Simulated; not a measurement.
Calculated with an electronic-structure code (gas phase, PBE0-D4/def2-TZVP geometries, no zero-point term in ΔE). CBS: MP2 limit from def2 TZ/QZ plus the TZ coupled-cluster correction, frozen cores. This one scheme is used for every species. Functionals use def2-TZVPP. B3LYP here is the variant with VWN-RPA as its local correlation; programs differ in this. Each species was taken in one conformer, which may not be the lowest.

Reaction (hydrogenolysis of a B–C bond): `OB([SiH3])C(F)Cl` + H₂ → `OB[SiH3]` + `FCCl`

```
             level  ΔE (kJ/mol)  difference from CCSD(T)/CBS
            PBE-D4         -9.8                          7.4
         r2SCAN-D4        -10.4                          6.8
           ωB97M-V        -15.5                          1.7
            B2PLYP        -24.6                         -7.4
               PBE        -18.9                         -1.7
            r2SCAN        -13.0                          4.2
              PBE0        -24.7                         -7.5
             B3LYP        -30.3                        -13.1
     HF/def2-TZVPP        -49.2                        -32.0
    MP2/def2-TZVPP        -14.7                          2.5
SCS-MP2/def2-TZVPP        -22.2                         -5.0
   CCSD/def2-TZVPP        -25.0                         -7.8
    MP2/def2-QZVPP        -14.4                          2.8
SCS-MP2/def2-QZVPP        -22.0                         -4.8
      HF/CBS(def2)        -50.3                        -33.1
    CCSD/CBS(def2)        -23.8                         -6.6
       CCSD(T)/CBS        -17.2                            0
```

Largest T1 diagnostic among the species: 0.014.

In def2-TZVPP, CCSD(T) changes the Hartree–Fock value by +30.7 kJ/mol (the triples alone add +6.5 kJ/mol) and MP2 changes it by +34.5 kJ/mol. The D4 term adds +14.6 kJ/mol with B3LYP and +8.2 kJ/mol with PBE0; it sums over pairs of atoms, weighted by their polarisabilities, and B3LYP, whose exchange is more repulsive, gets the larger term.

CCSD(T)/CBS has its own doubt, a few kJ/mol and more with outer-core shells, so smaller differences from it don't rank the levels.

Wall times of runs on species here (2 to 11 atoms): PBE-D4/def2-TZVPP single point (4 runs), 0.1 to 2.9 s each; B97M-V/def2-TZVPP single point (3 runs), 0.15 to 7 s each; wB97M-V/def2-TZVPP single point (4 runs), 0.15 to 13 s each; PBE0-D4/def2-TZVP vibrational analysis (3 runs), 0.15 to 57 s each; CCSD(T)/def2-TZVPP single point (4 runs), 0.1 s to 4.5 min each; PBE0-D4/def2-TZVP relaxation (3 runs), 0.15 to 48 s each. They ran on 2 to 4 threads of Arm Neoverse V1 or Arm Neoverse V2 (where recorded). Some hosts were shared, so the times are rough. The program was a development build.
